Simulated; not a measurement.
Input (B3LYP-D3(BJ)/def2-TZVP):

Input:
```yaml
crystal:
  periodic: [false, false, false]
  atoms:
    - {symbol: C, position_ang: [-1.61429631, 0.30412570, 0.15463305]}
    - {symbol: C, position_ang: [-1.16421329, -1.16265318, -0.09996783]}
    - {symbol: C, position_ang: [0.29663427, -1.03780474, -0.54010033]}
    - {symbol: C, position_ang: [0.87681145, 0.15073751, 0.30677434]}
    - {symbol: C, position_ang: [-0.31497829, 1.13629857, 0.24457832]}
    - {symbol: N, position_ang: [2.07817478, 0.76600988, -0.09409455]}
    - {symbol: H, position_ang: [-2.21678224, 0.37360848, 1.06577629]}
    - {symbol: H, position_ang: [-2.25279657, 0.65406115, -0.66334159]}
    - {symbol: H, position_ang: [-1.22286531, -1.73307000, 0.83274957]}
    - {symbol: H, position_ang: [-1.80938082, -1.67425392, -0.82250733]}
    - {symbol: H, position_ang: [0.37589067, -0.74372296, -1.59360722]}
    - {symbol: H, position_ang: [0.87485077, -1.95731910, -0.40217996]}
    - {symbol: H, position_ang: [0.85842053, -0.26855353, 1.36305298]}
    - {symbol: H, position_ang: [-0.30659479, 1.82263169, 1.09432250]}
    - {symbol: H, position_ang: [-0.16018083, 1.73388779, -0.65961325]}
    - {symbol: H, position_ang: [2.83246836, 0.08643802, 0.04850438]}
basis:
  gaussian:
    orbitals: def2-TZVP
hamiltonian:
  xc: b3lyp
  dispersion: d3bj
total_charge: -1
phonons: {temperatures: {t_min: 298.15, t_max: 298.15, t_step: 100}}
```

Output:

```
Functional definition: B3LYP
integrals: 0.18 GiB planned
1495 factors; their error is unknown
0.37 GiB of the device are held for the grids
1.45 GiB of device memory are held for the factors and their scratch space
mean field: 1.48 GiB planned
mean field evaluation 1: about -6828.5524 eV, gradient 6.9e1 eV
mean field evaluation 2: about -6705.0502 eV, gradient 1.6e2 eV
mean field evaluation 4: about -6838.5934 eV, gradient 1.8e1 eV
mean field evaluation 8: about -6839.6550 eV, gradient 1.2e-1 eV
mean field evaluation 16: about -6839.6282 eV, gradient 1.3e-2 eV
mean field -6839.62818065 eV, -251.3516995726 hartree, gradient 1.1e-5 eV, S^2 0.000000; 0 other end points of the search recorded, 0 dependent functions left out
the calculation of the forces begins
reference -6839.62848898 eV, -251.3517109034 hartree; 24, 24 occupied and 222, 222 virtual orbitals, 1495 factors
these checks for a lower state are left out or cut short: stability, starts, cluster_reference, orbital_swaps, neighbouring_geometries, increment
integrals: 0.18 GiB planned
1495 factors; their error is unknown
0.37 GiB of the device are held for the grids
1.45 GiB of device memory are held for the factors and their scratch space
mean field: 1.48 GiB planned
mean field -6839.62796896 eV, -251.3516917928 hartree, gradient 4.1e-6 eV, S^2 0.000000; 0 other end points of the search recorded, 0 dependent functions left out
the calculation of the forces begins
reference -6839.62827728 eV, -251.3517031233 hartree; 24, 24 occupied and 222, 222 virtual orbitals, 1495 factors
these checks for a lower state are left out or cut short: stability, starts, cluster_reference, orbital_swaps, neighbouring_geometries, increment
integrals: 0.18 GiB planned
1495 factors; their error is unknown
0.37 GiB of the device are held for the grids
1.45 GiB of device memory are held for the factors and their scratch space
mean field: 1.48 GiB planned
mean field evaluation 32: about -6839.6272 eV, gradient 7.6e-1 eV
mean field -6839.62808227 eV, -251.3516959572 hartree, gradient 4.0e-6 eV, S^2 0.000000; 0 other end points of the search recorded, 0 dependent functions left out
the calculation of the forces begins
reference -6839.62839061 eV, -251.3517072883 hartree; 24, 24 occupied and 222, 222 virtual orbitals, 1495 factors
these checks for a lower state are left out or cut short: stability, starts, cluster_reference, orbital_swaps, neighbouring_geometries, increment
integrals: 0.18 GiB planned
1495 factors; their error is unknown
0.37 GiB of the device are held for the grids
1.45 GiB of device memory are held for the factors and their scratch space
mean field: 1.48 GiB planned
mean field -6839.62807725 eV, -251.3516957725 hartree, gradient 4.1e-6 eV, S^2 0.000000; 0 other end points of the search recorded, 0 dependent functions left out
the calculation of the forces begins
reference -6839.62838558 eV, -251.3517071033 hartree; 24, 24 occupied and 222, 222 virtual orbitals, 1495 factors
these checks for a lower state are left out or cut short: stability, starts, cluster_reference, orbital_swaps, neighbouring_geometries, increment
integrals: 0.18 GiB planned
1495 factors; their error is unknown
0.37 GiB of the device are held for the grids
1.45 GiB of device memory are held for the factors and their scratch space
mean field: 1.48 GiB planned
mean field -6839.62804783 eV, -251.3516946912 hartree, gradient 4.0e-6 eV, S^2 0.000000; 0 other end points of the search recorded, 0 dependent functions left out
[...]
the calculation of the forces begins
reference -6839.62847470 eV, -251.3517103787 hartree; 24, 24 occupied and 222, 222 virtual orbitals, 1495 factors
these checks for a lower state are left out or cut short: stability, starts, cluster_reference, orbital_swaps, neighbouring_geometries, increment
integrals: 0.18 GiB planned
1495 factors; their error is unknown
0.37 GiB of the device are held for the grids
1.45 GiB of device memory are held for the factors and their scratch space
mean field: 1.47 GiB planned
mean field -6839.62818561 eV, -251.3516997546 hartree, gradient 4.0e-6 eV, S^2 0.000000; 0 other end points of the search recorded, 0 dependent functions left out
the calculation of the forces begins
reference -6839.62849394 eV, -251.3517110857 hartree; 24, 24 occupied and 222, 222 virtual orbitals, 1495 factors
these checks for a lower state are left out or cut short: stability, starts, cluster_reference, orbital_swaps, neighbouring_geometries, increment
integrals: 0.18 GiB planned
1495 factors; their error is unknown
0.37 GiB of the device are held for the grids
1.45 GiB of device memory are held for the factors and their scratch space
mean field: 1.47 GiB planned
mean field -6839.62809670 eV, -251.3516964873 hartree, gradient 4.0e-6 eV, S^2 0.000000; 0 other end points of the search recorded, 0 dependent functions left out
the calculation of the forces begins
reference -6839.62840502 eV, -251.3517078179 hartree; 24, 24 occupied and 222, 222 virtual orbitals, 1495 factors
these checks for a lower state are left out or cut short: stability, starts, cluster_reference, orbital_swaps, neighbouring_geometries, increment
integrals: 0.18 GiB planned
1495 factors; their error is unknown
0.37 GiB of the device are held for the grids
1.45 GiB of device memory are held for the factors and their scratch space
mean field: 1.48 GiB planned
mean field evaluation 640: about -6839.6549 eV, gradient 6.7e-4 eV
mean field -6839.62809571 eV, -251.3516964508 hartree, gradient 4.0e-6 eV, S^2 0.000000; 0 other end points of the search recorded, 0 dependent functions left out
the calculation of the forces begins
reference -6839.62840402 eV, -251.3517077812 hartree; 24, 24 occupied and 222, 222 virtual orbitals, 1495 factors
these checks for a lower state are left out or cut short: stability, starts, cluster_reference, orbital_swaps, neighbouring_geometries, increment
integrals: 0.18 GiB planned
1495 factors; their error is unknown
0.37 GiB of the device are held for the grids
1.45 GiB of device memory are held for the factors and their scratch space
mean field: 1.47 GiB planned
mean field -6839.62812059 eV, -251.3516973654 hartree, gradient 4.0e-6 eV, S^2 0.000000; 0 other end points of the search recorded, 0 dependent functions left out
the calculation of the forces begins
reference -6839.62842893 eV, -251.3517086966 hartree; 24, 24 occupied and 222, 222 virtual orbitals, 1495 factors
these checks for a lower state are left out or cut short: stability, starts, cluster_reference, orbital_swaps, neighbouring_geometries, increment
integrals: 0.18 GiB planned
1495 factors; their error is unknown
0.37 GiB of the device are held for the grids
1.45 GiB of device memory are held for the factors and their scratch space
mean field: 1.47 GiB planned
mean field -6839.62814738 eV, -251.3516983499 hartree, gradient 4.0e-6 eV, S^2 0.000000; 0 other end points of the search recorded, 0 dependent functions left out
the calculation of the forces begins
reference -6839.62845566 eV, -251.3517096790 hartree; 24, 24 occupied and 222, 222 virtual orbitals, 1495 factors
these checks for a lower state are left out or cut short: stability, starts, cluster_reference, orbital_swaps, neighbouring_geometries, increment
integrals: 0.18 GiB planned
1495 factors; their error is unknown
0.37 GiB of the device are held for the grids
1.45 GiB of device memory are held for the factors and their scratch space
mean field: 1.47 GiB planned
mean field -6839.62806290 eV, -251.3516952451 hartree, gradient 4.1e-6 eV, S^2 0.000000; 0 other end points of the search recorded, 0 dependent functions left out
the calculation of the forces begins
reference -6839.62837127 eV, -251.3517065776 hartree; 24, 24 occupied and 222, 222 virtual orbitals, 1495 factors
these checks for a lower state are left out or cut short: stability, starts, cluster_reference, orbital_swaps, neighbouring_geometries, increment
integrals: 0.18 GiB planned
1495 factors; their error is unknown
0.37 GiB of the device are held for the grids
1.45 GiB of device memory are held for the factors and their scratch space
mean field: 1.48 GiB planned
mean field evaluation 672: about -6839.6281 eV, gradient 1.7e-6 eV
mean field -6839.62813070 eV, -251.3516977366 hartree, gradient 4.0e-6 eV, S^2 0.000000; 0 other end points of the search recorded, 0 dependent functions left out
the calculation of the forces begins
reference -6839.62843909 eV, -251.3517090700 hartree; 24, 24 occupied and 222, 222 virtual orbitals, 1495 factors
these checks for a lower state are left out or cut short: stability, starts, cluster_reference, orbital_swaps, neighbouring_geometries, increment
integrals: 0.18 GiB planned
1495 factors; their error is unknown
0.37 GiB of the device are held for the grids
1.45 GiB of device memory are held for the factors and their scratch space
mean field: 1.48 GiB planned
mean field -6839.62812079 eV, -251.3516973726 hartree, gradient 4.0e-6 eV, S^2 0.000000; 0 other end points of the search recorded, 0 dependent functions left out
the calculation of the forces begins
reference -6839.62842905 eV, -251.3517087009 hartree; 24, 24 occupied and 222, 222 virtual orbitals, 1495 factors
these checks for a lower state are left out or cut short: stability, starts, cluster_reference, orbital_swaps, neighbouring_geometries, increment
integrals: 0.18 GiB planned
1495 factors; their error is unknown
0.37 GiB of the device are held for the grids
1.45 GiB of device memory are held for the factors and their scratch space
mean field: 1.48 GiB planned
mean field -6839.62817859 eV, -251.3516994967 hartree, gradient 4.0e-6 eV, S^2 0.000000; 0 other end points of the search recorded, 0 dependent functions left out
the calculation of the forces begins
reference -6839.62848687 eV, -251.3517108258 hartree; 24, 24 occupied and 222, 222 virtual orbitals, 1495 factors
these checks for a lower state are left out or cut short: stability, starts, cluster_reference, orbital_swaps, neighbouring_geometries, increment
integrals: 0.18 GiB planned
1495 factors; their error is unknown
0.37 GiB of the device are held for the grids
1.45 GiB of device memory are held for the factors and their scratch space
mean field: 1.48 GiB planned
mean field -6839.62817263 eV, -251.3516992777 hartree, gradient 4.0e-6 eV, S^2 0.000000; 0 other end points of the search recorded, 0 dependent functions left out
the calculation of the forces begins
reference -6839.62848101 eV, -251.3517106103 hartree; 24, 24 occupied and 222, 222 virtual orbitals, 1495 factors
Total energy: -6840.23943529 eV, -251.3741627662 hartree
Atom 0 at    -1.614296     0.304126     0.154633 Å, force     0.000297    -0.000016     0.000118 eV/Å
Atom 1 at    -1.164213    -1.162653    -0.099968 Å, force    -0.000127    -0.000160     0.000169 eV/Å
Atom 2 at     0.296634    -1.037805    -0.540100 Å, force     0.000079     0.000127     0.000066 eV/Å
Atom 3 at     0.876811     0.150738     0.306774 Å, force     0.000267     0.000074    -0.000371 eV/Å
Atom 4 at    -0.314978     1.136299     0.244578 Å, force    -0.000164     0.000115    -0.000043 eV/Å
Atom 5 at     2.078175     0.766010    -0.094095 Å, force    -0.000220     0.000109    -0.000095 eV/Å
Atom 6 at    -2.216782     0.373608     1.065776 Å, force    -0.000271     0.000041    -0.000056 eV/Å
Atom 7 at    -2.252797     0.654061    -0.663342 Å, force    -0.000106     0.000147     0.000068 eV/Å
Atom 8 at    -1.222865    -1.733070     0.832750 Å, force    -0.000000    -0.000177    -0.000023 eV/Å
Atom 9 at    -1.809381    -1.674254    -0.822507 Å, force     0.000043    -0.000034     0.000038 eV/Å
Atom 10 at     0.375891    -0.743723    -1.593607 Å, force     0.000099     0.000044    -0.000003 eV/Å
Atom 11 at     0.874851    -1.957319    -0.402180 Å, force     0.000055    -0.000054    -0.000055 eV/Å
Atom 12 at     0.858421    -0.268554     1.363053 Å, force    -0.000104    -0.000209     0.000132 eV/Å
Atom 13 at    -0.306595     1.822632     1.094323 Å, force     0.000074     0.000082    -0.000015 eV/Å
Atom 14 at    -0.160181     1.733888    -0.659613 Å, force     0.000129     0.000024    -0.000059 eV/Å
Atom 15 at     2.832468     0.086438     0.048504 Å, force    -0.000052    -0.000113     0.000129 eV/Å
Dipole moment:    -1.242371    -0.612064     0.110002 e Å
Vibrations: 57.01 193.93 308.75 381.04 470.96 546.04 608.49 751.09 772.82 847.30 880.24 923.15 946.03 963.46 1018.30 1036.35 1097.46 1141.05 1157.33 1192.33 1223.28 1242.87 1263.17 1278.76 1305.57 1311.68 1328.74 1372.69 1472.76 1479.15 1481.60 1504.49 2502.22 2982.06 2990.31 2997.84 3006.81 3014.47 3026.72 3038.51 3059.90 3314.12 cm⁻¹, zero-point energy 3.811946 eV
```

It need not be the lowest isomer of its formula. Whether it binds its extra electron was not tested at this geometry.
